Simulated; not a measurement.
Consider the ligand exchange at the Si–C bond: `[SiH3]CS[SiH3]` + `[OH][In]([F])[F]` → `[F][In]([F])[O][SiH3]` + `CS[SiH3]`.

Calculated with an electronic-structure code (gas phase, PBE0-D4/def2-TZVP geometries, no zero-point term in ΔE). CBS: MP2 limit from def2 TZ/QZ plus the TZ coupled-cluster correction, frozen cores. DFT in def2-TZVPP. B3LYP here is the variant with VWN-RPA as its local correlation; programs differ in this. def2 core potentials past Kr. For In outer-core shells are correlated without core-valence functions, which leaves a few kJ/mol of doubt a bond. One conformer a species, not always the lowest.

`[SiH3]CS[SiH3]`:

Cartesian coordinates in Å:
```
Si 1.335 -0.655 1.160
C 0.234 -1.116 -0.293
S 0.256 0.196 -1.567
Si -1.351 1.415 -0.894
H 0.852 0.605 1.777
H 2.725 -0.470 0.675
H 1.313 -1.736 2.184
H -0.793 -1.331 0.013
H 0.611 -2.017 -0.783
H -1.483 2.493 -1.903
H -2.603 0.614 -0.817
H -1.097 2.002 0.448
```

`[OH][In]([F])[F]`:

```xyz
5

O     0.351    1.472    0.195
In    0.127   -0.440   -0.140
F     1.512   -1.555   -0.871
F    -1.540   -1.337    0.254
H    -0.450    1.859    0.562
```

`[F][In]([F])[O][SiH3]`:

Z-matrix (Å, degrees):
```
Si
O 1 1.643
H 1 1.484 2 107.7
H 1 1.489 2 110.9 3 -119.8
H 1 1.488 2 110.8 3 119.8
In 2 1.942 1 136.2 3 175.5
F 6 1.921 2 121.4 1 -179.8
F 6 1.928 2 121.9 1 0.1
```

`CS[SiH3]`:

```xyz
9

C     0.554    1.197    0.763
S    -0.419    0.996   -0.758
Si   -0.565   -1.123   -0.788
H     0.019    0.802    1.626
H     0.704    2.267    0.901
H     1.526    0.713    0.673
H    -1.352   -1.471   -1.996
H    -1.248   -1.630    0.433
H     0.782   -1.752   -0.855
```

Question: Is it downhill or uphill in electronic energy at CCSD(T)/CBS, and by how much? (Best estimate.)

Answer: the program gave: Downhill: ΔE = -104.0 kJ/mol.

Question: What do these levels give: LDA (SPW92), r2SCAN-D4, CAM-B3LYP-D4, B2PLYP, revPBE, PBE0, B3LYP, BHLYP, HF/def2-SVP, CCSD/def2-SVP, HF/CBS(def2), CCSD/CBS(def2)? (Best estimate.)

Answer: the program gave: LDA (SPW92) -82.8, r2SCAN-D4 -100.6, CAM-B3LYP-D4 -107.3, B2PLYP -108.7, revPBE -91.4, PBE0 -96.8, B3LYP -108.5, BHLYP -118.4, HF/def2-SVP -129.4, CCSD/def2-SVP -108.4, HF/CBS(def2) -137.2, CCSD/CBS(def2) -108.4 kJ/mol.

Question: What do rigid-rotor, harmonic-oscillator terms from PBE0-D4/def2-TZVP frequencies (298.15 K, 1 bar) make of the CCSD(T)/CBS value? (An estimate is asked.)

Answer: Computed: ΔZPE = +2.0 kJ/mol, ΔH = -100.9 kJ/mol, ΔS = 19 J/(mol·K), ΔG = -106.6 kJ/mol. Modes under 50 cm⁻¹ make the entropy rough.

Largest T1 diagnostic among the species: 0.018.

From PBE to PBE0 (25 % exact exchange), in def2-TZVPP and without D4, ΔE moves by −8.0 kJ/mol. In def2-TZVPP, CCSD(T) changes the Hartree–Fock value by +29.9 kJ/mol (the triples alone add +4.4 kJ/mol) and MP2 changes it by +29.5 kJ/mol.

Wall times of runs on species here (5 to 12 atoms): PBE0-D4/def2-TZVPP single point (4 runs), 1.2 to 3.2 s each; CAM-B3LYP-D4/def2-TZVPP single point (4 runs), 1.4 to 3.6 s each; B3LYP-D4/def2-TZVPP single point (4 runs), 1.6 to 5.5 s each; r2SCAN-D4/def2-TZVPP single point (4 runs), 2.2 to 4.1 s each; CCSD(T)/def2-TZVPP single point (4 runs), 16 s to 3 min each; PBE0-D4/def2-TZVP vibrational analysis (4 runs), 32 s to 2.1 min each. They ran on 4 threads of various AMD EPYC and Arm Neoverse processors. The hosts were shared, and the program was a development build.
